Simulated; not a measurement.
Input (HF/STO-3G):

Input:
```yaml
crystal:
  periodic: [false, false, false]
  atoms:
    - {symbol: C, position_ang: [-1.58664186, 0.37584990, 0.12315250]}
    - {symbol: C, position_ang: [-1.20105588, -1.08023296, -0.25381804]}
    - {symbol: C, position_ang: [0.32611411, -1.07369064, -0.44818871]}
    - {symbol: C, position_ang: [0.81190637, 0.10471824, 0.42597829]}
    - {symbol: C, position_ang: [-0.26821345, 1.17066010, 0.13285936]}
    - {symbol: N, position_ang: [2.15240555, 0.52581073, 0.17060590]}
    - {symbol: H, position_ang: [-2.05129711, 0.40243011, 1.10961106]}
    - {symbol: H, position_ang: [-2.30460105, 0.80723904, -0.57457277]}
    - {symbol: H, position_ang: [-1.47707852, -1.76598344, 0.54822265]}
    - {symbol: H, position_ang: [-1.71367993, -1.42424801, -1.15229051]}
    - {symbol: H, position_ang: [0.58202676, -0.86048649, -1.49061163]}
    - {symbol: H, position_ang: [0.80261963, -2.01520309, -0.17751167]}
    - {symbol: H, position_ang: [0.73728716, -0.18780989, 1.47957011]}
    - {symbol: H, position_ang: [-0.25634316, 1.98374311, 0.85778995]}
    - {symbol: H, position_ang: [-0.07025835, 1.60272856, -0.85290100]}
    - {symbol: H, position_ang: [2.19183000, 0.79308712, -0.82144788]}
basis:
  gaussian:
    orbitals: STO-3G
hamiltonian:
  xc: {name: HF}
magnetization: {spin_polarized: true, initial_magnetization: 1}
relax: {f_tol: 0.003, max_steps: 120}
```

From the output:

```
relax step   4: F+E_penalty+E_count = -6710.27016855 eV  Δ(F+E_penalty+E_count) = -1.561e-3 eV  max|allowed force component| = 9.043e-2 eV/Å  Δτ_max = 0.0178 Å  (30 SCF iters, accepted)
these checks for a lower state are left out or cut short: starts, cluster_reference, orbital_swaps, neighbouring_geometries, increment
integrals: 0.00 GiB planned
629 factors; integrals over basis functions are off by at most 1.3e-5 eV
mean field: 0.14 GiB planned
mean field -6710.27068826 eV, -246.5978994088 hartree, gradient 1.8e-5 eV, S^2 0.760100; 0 other end points of the search recorded, 0 dependent functions left out
the calculation of the forces begins
reference -6710.27068826 eV, -246.5978994088 hartree; 24, 23 occupied and 16, 17 virtual orbitals, 629 factors
relax step   5: F+E_penalty+E_count = -6710.27068826 eV  Δ(F+E_penalty+E_count) = -5.197e-4 eV  max|allowed force component| = 2.194e-2 eV/Å  Δτ_max = 0.0185 Å  (31 SCF iters, accepted)
these checks for a lower state are left out or cut short: starts, cluster_reference, orbital_swaps, neighbouring_geometries, increment
integrals: 0.00 GiB planned
629 factors; integrals over basis functions are off by at most 1.3e-5 eV
mean field: 0.14 GiB planned
mean field -6710.27076581 eV, -246.5979022588 hartree, gradient 1.8e-5 eV, S^2 0.760099; 0 other end points of the search recorded, 0 dependent functions left out
the calculation of the forces begins
reference -6710.27076581 eV, -246.5979022588 hartree; 24, 23 occupied and 16, 17 virtual orbitals, 629 factors
relax step   6: F+E_penalty+E_count = -6710.27076581 eV  Δ(F+E_penalty+E_count) = -7.755e-5 eV  max|allowed force component| = 1.101e-2 eV/Å  Δτ_max = 0.0050 Å  (32 SCF iters, accepted)
these checks for a lower state are left out or cut short: starts, cluster_reference, orbital_swaps, neighbouring_geometries, increment
integrals: 0.00 GiB planned
629 factors; integrals over basis functions are off by at most 1.3e-5 eV
mean field: 0.14 GiB planned
mean field -6710.27077579 eV, -246.5979026253 hartree, gradient 1.8e-5 eV, S^2 0.760100; 0 other end points of the search recorded, 0 dependent functions left out
the calculation of the forces begins
reference -6710.27077579 eV, -246.5979026253 hartree; 24, 23 occupied and 16, 17 virtual orbitals, 629 factors
relax step   7: F+E_penalty+E_count = -6710.27077579 eV  Δ(F+E_penalty+E_count) = -9.972e-6 eV  max|allowed force component| = 2.439e-3 eV/Å  Δτ_max = 0.0007 Å  (33 SCF iters, accepted)
integrals: 0.00 GiB planned
629 factors; integrals over basis functions are off by at most 1.3e-5 eV
mean field: 0.14 GiB planned
mean field evaluation 64: about -6710.2708 eV, gradient 1.4e-4 eV
mean field -6710.27077579 eV, -246.5979026253 hartree, gradient 1.8e-5 eV, S^2 0.760100; 1 other end points of the search recorded, 0 dependent functions left out
the calculation of the forces begins
reference -6710.27077579 eV, -246.5979026253 hartree; 24, 23 occupied and 16, 17 virtual orbitals, 629 factors
Total energy: -6710.27077579 eV, -246.5979026253 hartree
Atom 0 at    -1.596043     0.380052     0.106629 Å, force    -0.000852     0.000373     0.000336 eV/Å
Atom 1 at    -1.209333    -1.080276    -0.271440 Å, force    -0.000533    -0.000833     0.000024 eV/Å
Atom 2 at     0.333203    -1.100304    -0.414480 Å, force    -0.000481     0.000572     0.000247 eV/Å
Atom 3 at     0.820181     0.106200     0.428719 Å, force     0.002439     0.000931    -0.001103 eV/Å
Atom 4 at    -0.270329     1.178807     0.175567 Å, force    -0.000126    -0.000770    -0.000100 eV/Å
Atom 5 at     2.209429     0.561697     0.090321 Å, force    -0.000218    -0.000362     0.001177 eV/Å
Atom 6 at    -2.094910     0.397453     1.072135 Å, force    -0.000051    -0.000110    -0.000296 eV/Å
Atom 7 at    -2.277831     0.815009    -0.619319 Å, force    -0.000116     0.000093     0.000228 eV/Å
Atom 8 at    -1.522149    -1.765455     0.512172 Å, force    -0.000131     0.000194    -0.000217 eV/Å
Atom 9 at    -1.691989    -1.397301    -1.192072 Å, force    -0.000031    -0.000229     0.000145 eV/Å
Atom 10 at     0.616000    -0.951679    -1.454842 Å, force     0.000477    -0.000451    -0.000108 eV/Å
Atom 11 at     0.768510    -2.037827    -0.079572 Å, force     0.000067     0.000184    -0.000349 eV/Å
Atom 12 at     0.813729    -0.168986     1.485052 Å, force     0.000025    -0.000075     0.000317 eV/Å
Atom 13 at    -0.284974     1.940428     0.950373 Å, force     0.000102     0.000051    -0.000383 eV/Å
Atom 14 at    -0.078635     1.671459    -0.775728 Å, force     0.000195     0.000614     0.000167 eV/Å
Atom 15 at     2.140161     0.809337    -0.937065 Å, force    -0.000767    -0.000181    -0.000084 eV/Å
Dipole moment:    -0.340469    -0.040472    -0.191924 e Å
```

The geometry given is a B3LYP-D3(BJ)/def2-TZVP minimum.
